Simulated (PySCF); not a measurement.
Isomers of C4H12AlAs. Method used: PBE0-D3(BJ)/def2-SVP geometry optimisation, gas phase (PySCF 2.14.0). Energies are electronic, without zero-point or thermal terms, for one conformer each. No frequencies were run at this level. Point groups hold within 0.08 Å.

**Question.** Rank from lowest to highest electronic energy at this level (kcal/mol).
A. `[AsH3+:1][AlH2-:2][CH:3]1[CH2:4][CH2:5][CH2:6]1` with As1–Al2–C3–C4 -50°, Al2–C3–C4–C5 105°, C3–C4–C5–C6 16°, C4–C5–C6–C3 -16°, Al2–C3–C6–C5 -105°
B. `[CH3:1][C@H:2]([AlH2:3])[As:4]([CH3:5])[CH3:6]` with C1–C2–Al3–H -17° and 161°, C1–C2–As4–C5 -159°

**Answer.** B (0.0), A (22.4).

As drawn, the higher has a four-membered ring, which the lower lacks.

| SMILES | E (Eh) | E rel (kcal/mol) | dipole (D) | point group | A, B, C (MHz) |
| --- | --- | --- | --- | --- | --- |
| C[C@H]([AlH2])[As](C)C | -2636.89684 | 0.0 | 0.72 | C1 | 2302, 1511, 1254 |
| [AsH3+][AlH2-][CH]1CCC1 | -2636.86106 | 22.4 | 3.49 | near Cs | 2632, 1075, 888.7 |

Time and hardware: of two timed runs behind this (PBE0-D3(BJ)/def2-SVP geometry optimisation; inputs of 18 atoms), the shorter took 2.4 min of wall time and the longer 4.4 min, on one thread of Arm Neoverse N1 (where recorded). Some hosts were shared with other jobs.
